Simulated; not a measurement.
Problem. Cn I, 112 electrons, occupied as [Hg] 5f14 6p5 6d10 7s2 6f1 (a chosen configuration; the ground configuration is not known). All-electron calculation, scalar-relativistic Kohn-Sham, LDA (Slater exchange, Perdew-Wang correlation), spin-polarised, spherical densities, finite nucleus; open shells are filled with parallel spins first (spin-orbit coupling, left out, can overturn this in heavy ions); Fermi nuclear charge, rms radius 6.07 fm (estimated from 0.836 A^(1/3) + 0.57 fm). Program: a radial shooting solver on a logarithmic mesh with Libxc functionals. Some entries of the table are withheld. Estimate them.

orbital  occ.  eigenvalue (eV)  <r> (bohr)  r(max) (bohr)
1s up       1        -192021.5    0.009816       0.005277
1s down     1        -192021.4    0.009816       0.005277
2s up       1        -39093.71     0.04122        0.03432
2s down     1        -39093.65     0.04122        0.03432
2p up       3        -29395.06     0.04157        0.03186
2p down     3        -29394.98     0.04157        0.03186
3s up       1        -10479.26      0.1076        0.09940
3s down     1        -10479.20      0.1076        0.09941
3p up       3        -7892.068      0.1173         0.1080
3p down     3        -7892.008      0.1173         0.1080
3d up       5        -6317.344      0.1083        0.08950
3d down     5        -6317.285      0.1083        0.08950
4s up       1        -2994.532      0.2296         0.2204
4s down     1        -2994.450      0.2296         0.2204
4p up       3        -2157.342      0.2579         0.2469
4p down     3        -2157.256      0.2579         0.2469
4d up       5        -1558.662      0.2664         0.2497
4d down     5        -1558.572      0.2664         0.2497
4f up       7        -1002.313      0.2528         0.2102
4f down     7        -1002.227      0.2528         0.2102
5s up       1        -781.5520      0.4528         0.4389
5s down     1        -781.3955      0.4528         0.4389
5p up       3        -502.1234      0.5245         0.5032
5p down     3        -501.9601      0.5244         0.5032
5d up       5        -284.1987      0.5921         0.5538
5d down     5        -283.9850      0.5918         0.5537
6s up       1        -148.2752      0.9243         0.8705
6s down     1        -147.6238      0.9239         0.8699
5f up       7         -85.0858      0.7081         0.6128
5f down     7         -84.7382      0.7072         0.6125
6p up       3         -72.9570       1.155          1.056
6p down     2         -72.2459       1.156          1.056
6d up       5         -18.0851       1.646          1.364
6d down     5         -17.6337       1.658          1.369
7s up       1         -17.3843         (1)          1.998
7s down     1         -17.2614         (2)          2.004
6f up       1              (3)       17.07          15.95
6f down     0              (4)       18.05          16.77

Solution. 
(1) 7s up <r> (bohr): 2.285
(2) 7s down <r> (bohr): 2.293
(3) 6f up eigenvalue (eV): -0.4652
(4) 6f down eigenvalue (eV): -0.3416

The calculation behind this took 0.4 s of wall time on one thread (processor not recorded).
